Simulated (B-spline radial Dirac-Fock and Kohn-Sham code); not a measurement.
# Lr³⁺: L2-M45M45 lines in intermediate coupling

System: Lr³⁺ in the configuration 1s2 2s2 2p6 3s2 3p6 3d10 4s2 4p6 4d10 4f14 5s2 5p6 5d10 5f13 6s2 6p6 7p1 (not the ground configuration).

Level of theory: ΔSCF Dirac-Fock with Breit, self-energy and vacuum polarisation, finite nucleus, configuration average; a radial B-spline solver. The two-hole levels come from diagonalising the Coulomb interaction among the jj configurations; intensities are independent-particle Coulomb rates. Kinetic energies are from the vacuum level. Correlation and solid-state effects are left out. Open outer shells are spectators and are not coupled to the holes.

```
kinetic energy (eV)  J  leading jj holes (weight)  leading LS term (weight)  intensity (%)
            18551.7  0                M4M4 (1.00)                ³P0 (0.56)            1.6
            18586.5  2                M4M4 (1.00)                ³F2 (0.65)           18.1
            18873.7  4                M4M5 (1.00)                ¹G4 (0.83)           67.3
            18874.8  1                M4M5 (1.00)                ³P1 (1.00)            1.0
            18881.4  2                M4M5 (1.00)                ³P2 (0.51)            1.3
            18895.8  3                M4M5 (1.00)                ³F3 (1.00)            8.3
            19149.9  0                M5M5 (1.00)                ¹S0 (0.56)            0.1
            19180.0  2                M5M5 (1.00)                ¹D2 (0.48)            1.5
            19192.3  4                M5M5 (1.00)                ³F4 (0.83)            0.8
```

The strongest line, by its leading LS label ¹G4, lies at 18873.7 eV. The mean weight of the leading component is 1.00 in jj and 0.71 in LS coupling, so jj labels describe these levels better.

Values without a named source are computed, but for edge energies of neutral atoms, which are taken from tables.
